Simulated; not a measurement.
Hs3+, 105 electrons, occupied as [Rn] 5f14 6d4 7s1. Calculated with a radial shooting solver on a logarithmic mesh with Libxc functionals: scalar-relativistic Kohn-Sham, PBE, spin-polarised, spherical densities, point nucleus; open shells are filled with parallel spins first (spin-orbit coupling, left out, can overturn this in heavy ions).

Unscreened Slater integrals over Kohn-Sham orbitals (cm^-1). They are taken over the spin-up orbitals.

integral,value
"F0(7s,7s)",84238
"F0(7s,6d)",93181
"G2(7s,6d)",33935
"F0(7s,5f)",106390
"G3(7s,5f)",5623.0
"F0(7s,6p)",100510
"G1(7s,6p)",13001
"F0(6d,6d)",109840
"F2(6d,6d)",59384
"F4(6d,6d)",40009
"F0(6d,5f)",136080
"F2(6d,5f)",41335
"F4(6d,5f)",20798
"G1(6d,5f)",15651
"G3(6d,5f)",13567
"G5(6d,5f)",10793
"F0(6d,6p)",125300
"F2(6d,6p)",61941
"G1(6d,6p)",69311
"G3(6d,6p)",43784
"F0(5f,5f)",247380
"F2(5f,5f)",125290
"F4(5f,5f)",83098
"F6(5f,5f)",61565
"F0(5f,6p)",179220
"F2(5f,6p)",73513
"G2(5f,6p)",38252
"G4(5f,6p)",29868
"F0(6p,6p)",153610
"F2(6p,6p)",84394

Derived for the open shells (J is the average intra-shell exchange parameter used in DFT+U). 6d: Racah B = F2/49 - 5 F4/441 = 758.3 cm^-1, C = 35 F4/441 = 3175 cm^-1, C/B = 4.19, F4/F2 = 0.674, J = (F2 + F4)/14 = 7100 cm^-1.

Time and hardware: the calculation behind this took 0.4 s (wall time) on one thread (processor not recorded).
